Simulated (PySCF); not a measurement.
Intended: CClF2, charge +1, singlet, geometry from GFN2-xTB (a state made from the parent by changing its charge), MP2/6-31G in PySCF.

Input for PySCF:
```python
from pyscf import gto, scf, mp

mol = gto.Mole()
mol.atom = '''
    F    -1.13330522   -0.97686171    0.02942727
    C    -0.35818438    0.02660437    0.00008232
    F    -0.97656473    1.13357362   -0.02894239
    Cl    1.24340799   -0.09235491   -0.00028575
'''
mol.basis = '6-31g'
mol.verbose = 3
mol.build()

mf = scf.RHF(mol)
mf.kernel()

pt = mp.MP2(mf)
pt.kernel()
print('E(MP2) = %.10f' % pt.e_tot)
```

What the program printed (banner, timings and long lists left out):

```
Traceback (most recent call last):
  File "input.py", line 12, in <module>
  File "site-packages/pyscf/gto/mole.py", line 2604, in build
  File "site-packages/pyscf/gto/mole.py", line 2392, in nelec
RuntimeError: Electron number 41 and spin 0 are not consistent
Note mol.spin = 2S = Nalpha - Nbeta, not 2S+1
```

### Question
Why isn't this the intended calculation, and what should change?

### Answer
The charge was left out. The run stops with an error: `RuntimeError: Electron number 41 and spin 0 are not consistent`. Mend: charge=1.
```diff
 mol.basis = '6-31g'
+mol.charge = 1
 mol.build()
```
The mended run converges to -696.08423 Eh.
